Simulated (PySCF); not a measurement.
C₃H₉OSi, charge +1, singlet, at a GFN2-xTB geometry (a state made from the parent by changing its charge). Base run: PySCF with MP2/3-21G.

PySCF was given this input:
```python
from pyscf import gto, scf, mp

mol = gto.Mole()
mol.atom = '''
    C     2.19090176   -0.87142099    0.22398018
    O     1.08955479    0.01458566    0.21356373
    Si   -0.45273702    0.16136378   -0.04972448
    C    -0.92834794    1.93863892    0.29234479
    C    -1.51413006   -1.28016632   -0.61479733
    H     2.20341066   -1.48596167   -0.67462738
    H     2.13813902   -1.50946644    1.10565763
    H     3.09467653   -0.26486022    0.26786336
    H    -1.37996895    2.40672912   -0.58092587
    H    -1.65873895    2.00819984    1.09705599
    H    -0.05426394    2.52734936    0.57817808
    H    -1.41579209   -2.13699941    0.05622657
    H    -1.22447893   -1.62162649   -1.61135523
    H    -2.57164617   -1.02145209   -0.65960617
'''
mol.basis = '3-21g'
mol.charge = 1
mol.verbose = 4
mol.build()

mf = scf.RHF(mol)
mf.kernel()

pt = mp.MP2(mf)
pt.kernel()
print('E(MP2) = %.10f' % pt.e_tot)
mf.analyze()
```

The base run was repeated with changes; each row names its change, and settings that it needs were set with it.

```tsv
change	ΔE vs base (eV)	SCF-reference <S^2>	SCF cycles	outcome
base	0.00	0.000	10	converged
charge = 1; multiplicity = 3	-	-	50	not converged
reference = unrestricted	0.00	0.000	12	converged
charge = 0; multiplicity = 2	-4.17	0.766	12	converged
charge = 2; multiplicity = 2	-	-	50	not converged
charge = 3; multiplicity = 1	37.74	0.000	18	converged
charge = 2; multiplicity = 4	21.88	3.768	26	converged
charge = 1; multiplicity = 5	13.25	6.033	25	converged
```

Open shells are given as the SCF converged; they aren't shown to be the lowest states, and a large step between rows can be another state.

All states are at the same geometry, so the differences are vertical. Another spin state of an ion may lie lower. Anions depend strongly on diffuse functions, and one that lies above the neutral species isn't bound at this level. A row whose <S^2> is well above S(S+1) is a mixture of spin states.
